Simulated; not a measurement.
ZrCp2(CN)2 (C12H10N2Zr). Charge 0, multiplicity 3. Geometry PBE-D4/def2-SVP, that of the neutral singlet; atoms count from 1.

| atom | x (Å) | y (Å) | z (Å) |
| --- | --- | --- | --- |
| Zr1 | 0.0323 | -0.2496 | -0.3200 |
| C2 | 0.5688 | 2.0906 | 0.3849 |
| C3 | 0.0033 | 2.1888 | -0.9191 |
| C4 | 0.9045 | 1.5679 | -1.8390 |
| C5 | 2.0246 | 1.0867 | -1.1038 |
| C6 | 1.8118 | 1.3951 | 0.2756 |
| H7 | 0.1322 | 2.4897 | 1.3085 |
| H8 | -0.9586 | 2.6485 | -1.1785 |
| H9 | 0.7475 | 1.4670 | -2.9193 |
| H10 | 2.8905 | 0.5580 | -1.5176 |
| H11 | 2.4954 | 1.1522 | 1.0991 |
| C12 | -0.4437 | -0.4805 | 2.1105 |
| C13 | -0.1805 | -1.8051 | 1.6581 |
| C14 | -1.2165 | -2.1730 | 0.7476 |
| C15 | -2.1390 | -1.0894 | 0.6602 |
| C16 | -1.6556 | -0.0339 | 1.4885 |
| H17 | 0.1606 | 0.0852 | 2.8306 |
| H18 | 0.6773 | -2.4277 | 1.9370 |
| H19 | -1.2802 | -3.1193 | 0.1962 |
| H20 | -3.0463 | -1.0663 | 0.0465 |
| H21 | -2.1474 | 0.9339 | 1.6471 |
| C22 | -1.3725 | -0.3715 | -2.0641 |
| N23 | -2.0872 | -0.4504 | -3.0000 |
| C24 | 1.6299 | -1.7859 | -0.6638 |
| N25 | 2.4491 | -2.6112 | -0.8651 |

In the def2 sets Zr takes a core potential; there is no spin–orbit coupling. Single mean-field runs in def2-TZVP are fitted with def2-universal-jkfit. At PBE0-D4/def2-TZVP a singlet of charge 0 lies 3.33 eV below the triplet at the same geometry.

Question: Estimate the Mulliken populations from the PBE0/def2-TZVP orbitals of the program.

Answer: 
```tsv
atom	charge (e)	spin (α − β)	d electrons
Zr1	0.45	0.91	2.46
C2	-0.14	0.16	–
C3	-0.15	-0.01	–
C4	-0.13	0.21	–
C5	-0.13	0.06	–
C6	-0.16	0.03	–
H7	0.16	0.00	–
H8	0.17	0.00	–
H9	0.19	-0.01	–
H10	0.19	0.00	–
H11	0.16	0.00	–
C12	-0.15	0.09	–
C13	-0.15	-0.02	–
C14	-0.09	0.35	–
C15	-0.15	-0.03	–
C16	-0.17	0.09	–
H17	0.16	0.00	–
H18	0.18	0.00	–
H19	0.19	-0.02	–
H20	0.19	0.00	–
H21	0.16	0.00	–
C22	-0.28	-0.12	–
N23	-0.12	0.23	–
C24	-0.28	-0.12	–
N25	-0.12	0.23	–
```
Mulliken values depend strongly on the basis.

Question: Where does the spin sit?

Answer: Summed by element: Zr 0.91, C 0.68, H -0.04, N 0.45, of 2 unpaired in all. Largest on single atoms: Zr1 0.91, C14 0.35, N23 0.23.

Question: And the Mayer bond orders between heavy atoms (over 0.3)?

Answer: Zr1–C2 0.32 (2.50 Å); Zr1–C3 0.32 (2.51 Å); Zr1–C13 0.31 (2.53 Å); Zr1–C15 0.30 (2.53 Å); Zr1–C22 0.87 (2.24 Å); Zr1–C24 0.87 (2.24 Å); C2–C3 1.24 (1.42 Å); C2–C6 1.15 (1.43 Å); C3–C4 1.27 (1.43 Å); C4–C5 1.21 (1.42 Å); C5–C6 1.36 (1.43 Å); C12–C13 1.34 (1.42 Å); C12–C16 1.12 (1.43 Å); C13–C14 1.19 (1.43 Å); C14–C15 1.19 (1.43 Å); C15–C16 1.37 (1.43 Å); C22–N23 2.75 (1.18 Å); C24–N25 2.75 (1.18 Å).
